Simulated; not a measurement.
The numbers below are computed, except where a source is named.
Te V, 48 electrons, occupied as [Ar] 3d10 4s2 4p5 4d10 5s2 5d1 (not the ground configuration).

Level of theory: Dirac Kohn-Sham, LDA (Slater exchange, Perdew-Wang correlation), spin-unpolarised, spherical densities, finite nucleus; open shells fill j = l - 1/2 first; Fermi nuclear charge, rms radius 4.7423 fm (a radial shooting solver on a logarithmic mesh with Libxc functionals).

Energy parts (eV):
total: -184566.692
kinetic: 195141.441
electron-nucleus: -445867.948
Hartree: 70738.697
exchange-correlation: -4578.883

Orbitals (lengths in bohr, moments of r in powers of bohr; r(max) is where P^2 peaks; r(90%) holds 90 % of the orbital's charge):
\begin{tabular}{lrrrrrr}
orbital & occ. & eigenvalue (eV) & r(90%) & <r^2> & <r^4> & r(max) \\ \hline
1s1/2 & 2 & -31629.65 & 0.0500 & 0.001050 & 2.880e-06 & 0.01795 \\
2s1/2 & 2 & -4899.518 & 0.185 & 0.01690 & 0.0004929 & 0.1016 \\
2p1/2 & 2 & -4597.086 & 0.165 & 0.01251 & 0.0003152 & 0.07795 \\
2p3/2 & 4 & -4322.895 & 0.173 & 0.01380 & 0.0003756 & 0.08266 \\
3s1/2 & 2 & -1020.977 & 0.474 & 0.1188 & 0.02152 & 0.2931 \\
3p1/2 & 2 & -896.2980 & 0.470 & 0.1135 & 0.02059 & 0.2793 \\
3p3/2 & 4 & -845.1787 & 0.486 & 0.1217 & 0.02359 & 0.2899 \\
3d3/2 & 4 & -624.2293 & 0.464 & 0.1030 & 0.01945 & 0.2358 \\
3d5/2 & 6 & -613.5242 & 0.469 & 0.1054 & 0.02030 & 0.2388 \\
4s1/2 & 2 & -219.1962 & 1.09 & 0.6508 & 0.6230 & 0.6987 \\
4p1/2 & 2 & -175.9351 & 1.16 & 0.7156 & 0.7771 & 0.7176 \\
4p3/2 & 3 & -165.8739 & 1.20 & 0.7661 & 0.8904 & 0.7418 \\
4d3/2 & 4 & -96.0770 & 1.41 & 1.008 & 1.694 & 0.7950 \\
4d5/2 & 6 & -94.4881 & 1.43 & 1.030 & 1.771 & 0.8035 \\
5s1/2 & 2 & -58.5511 & 2.57 & 3.624 & 18.77 & 1.651 \\
5p1/2 & 0 & -47.0204 & 2.87 & 4.479 & 29.04 & 1.817 \\
5p3/2 & 0 & -45.4236 & 2.95 & 4.748 & 32.53 & 1.875 \\
5d3/2 & 1 & -29.1970 & 3.82 & 7.838 & 89.92 & 2.390 \\
5d5/2 & 0 & -28.9873 & 3.84 & 7.951 & 92.43 & 2.410 \\
6s1/2 & 0 & -25.3584 & 5.01 & 14.31 & 278.6 & 3.500 \\
\end{tabular}

The highest occupied level is 5d3/2 at -29.197 eV. The configuration is held as typed, so some empty levels lie below it. The density falls to 0.001 e/bohr^3 at r = 3.80 bohr. Summed over all electrons, <r^2> = 32.44 bohr^2, which gives a Langevin (diamagnetic) susceptibility term of -25.7 x 10^-6 cm^3/mol. The electron density at the nucleus is 2.271e+05 e/bohr^3.

Run on one thread of a shared host, so times are rough (Arm Neoverse V2): 0.12 s of CPU time, 0.12 s wall, 14 iterations on 2228 mesh points.
